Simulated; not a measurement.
Computed with an electronic-structure code on PBE0-D4/def2-TZVP structures; ΔE is electronic, products minus reactants. CCSD(T)/CBS adds triple-zeta CCSD(T) − MP2 to the extrapolated MP2 energy (def2 sets, frozen cores). This one scheme is used for every species. DFT in def2-TZVPP. One conformer a species, not always the lowest.

Reaction (cleavage of the Si–Si bond): `N[SiH2][SiH](O)S` + CH₃SH → `CS[SiH](O)S` + `N[SiH3]`

Problem. Is it downhill or uphill in electronic energy at CCSD(T)/CBS, and by how much? (An estimate is asked.)

Solution. Computed: Downhill: ΔE = -75.8 kJ/mol.

Problem. What do these levels give: r2SCAN-D4, PBE0, HF/def2-TZVPP, CCSD/def2-TZVPP, HF/CBS(def2), MP2/CBS(def2)? (An estimate is asked.)

Solution. The calculation gave: r2SCAN-D4 -73.6, PBE0 -67.6, HF/def2-TZVPP -80.4, CCSD/def2-TZVPP -73.0, HF/CBS(def2) -80.8, MP2/CBS(def2) -86.0 kJ/mol.

Largest T1 diagnostic among the species: 0.012.

From PBE to PBE0 (25 % exact exchange), in def2-TZVPP and without D4, ΔE moves by −4.4 kJ/mol.

Wall-clock times of runs on species here: CCSD(T)/def2-TZVPP single point (4 runs), 1.4 s to 3.8 min each. They ran on 4 threads of various Arm Neoverse and Intel Xeon processors. Shared hosts; development build.
